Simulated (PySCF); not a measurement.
Input for PySCF:
```python
from pyscf import gto, scf, dft

mol = gto.M(
    atom='''
C    -1.22297230    0.75078937   -0.51141486
C    -0.02715283    1.29312926   -0.17636825
Si    1.27639494   -0.07885050    0.24867627
C    -0.28677661   -1.22192005    0.35874349
C    -1.36635914   -0.63823961   -0.21587962
H    -2.01628783    1.31897589   -0.98269124
H     0.17189996    2.35218440   -0.14497500
H     1.96693914    0.11919603    1.51453988
H     1.99934934   -0.41289031   -0.97056525
H    -0.29750373   -2.19506248    0.82251505
H    -2.27436082   -1.18105042   -0.45077585
''',
    basis='6-31g',
    charge=1,
    spin=1,
    verbose=4,
    symmetry=True,
)

mf = dft.UKS(mol)
mf.xc = 'b3lyp'
mf.kernel()
mf.analyze()
```

Task: What <S^2> does B3LYP/6-31G in PySCF give?

Result: 0.763

Task: What HOMO energy does B3LYP/6-31G give?

Result: -12.89 eV

Task: What is the computed number of basis functions (B3LYP/6-31G)?

Result: 61

Task: Predict the total energy from B3LYP/6-31G.

Result: -445.102354 Ha

Task: Predict the nuclear repulsion energy from B3LYP/6-31G.

Result: 199.2456 Eh

These values belong to the state on which the SCF converged, which isn't shown to be the lowest.

Task: Roughly what does it cost on one core?

Result: about 13 core-seconds (a rough figure).
